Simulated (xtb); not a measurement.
xtb input:

```bash
xtb mol.xyz --gfn 1 --sp --chrg 0 --uhf 0
```
mol.xyz:
```
2

Cs    -0.00000000    -0.00000000    -0.69879311
Cl     0.00000000     0.00000000     2.26080125
```

Q: What final total energy does it print?

A: -4.58976 Eh (GFN1-xTB).
